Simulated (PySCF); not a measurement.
Isomers of C3H12Si2, one GFN2-xTB conformer each. Single-point energies are computed at PBE0/pcSseg-1 (PySCF, gas phase, no added dispersion term), electronic only.

Problem. Rank them by PBE0/pcSseg-1 energy, lowest first (kJ/mol).
A. `[CH3:1][CH:2]([CH3:3])[SiH2:4][SiH3:5]` with C1–C2–Si4–Si5 179°
B. `[CH3:1][CH2:2][CH2:3][SiH2:4][SiH3:5]` with C1–C2–C3–Si4 178°, C2–C3–Si4–Si5 58°
C. `[CH3:1][CH2:2][SiH2:3][SiH2:4][CH3:5]` with C1–C2–Si3–Si4 180°, C2–Si3–Si4–C5 180°

Solution. C (0.0), B (33.1), A (37.7).

Neighbours about 10 kJ/mol apart or less (CCC[SiH2][SiH3] and CC(C)[SiH2][SiH3]) can change places with a better method, another conformer or zero-point energy. GFN2-xTB itself gives, in the same order: 24.5, 0.0, 1.1. GFN2-xTB puts CCC[SiH2][SiH3] lowest instead; measured from each level's own lowest isomer, the values differ by up to 36.6 kJ/mol (CC(C)[SiH2][SiH3]: 1.1 against 37.7).

Problem. Which frontier levels, dipoles and rotational constants go with these structures?

Solution. 
| SMILES | HOMO (eV, PBE0/pcSseg-1) | LUMO (eV) | dipole (D) | A, B, C (MHz) |
| --- | --- | --- | --- | --- |
| CC[SiH2][SiH2]C | -7.89 | 0.05 | 0.08 | 9154, 1119, 1039 |
| CCC[SiH2][SiH3] | -8.25 | 0.06 | 0.81 | 5029, 1313, 1115 |
| CC(C)[SiH2][SiH3] | -8.01 | 0.14 | 0.80 | 5356, 1517, 1278 |

Problem. As an exercise, what shares would exp(−E/RT) give at 1000 K from these electronic energies alone (no entropy, no degeneracies)?

Solution. RT = 8.314 kJ/mol: CC[SiH2][SiH2]C 97.1 %, CCC[SiH2][SiH3] 1.8 %, CC(C)[SiH2][SiH3] 1.0 %.

Timing: of two timed runs behind this (PBE0/pcSseg-1 NMR shielding; inputs of 17 atoms), the shorter took 18 s of wall time and the longer 32 s, on one thread of Arm Neoverse N1 (where recorded). Some hosts were shared with other jobs, which can slow a run.
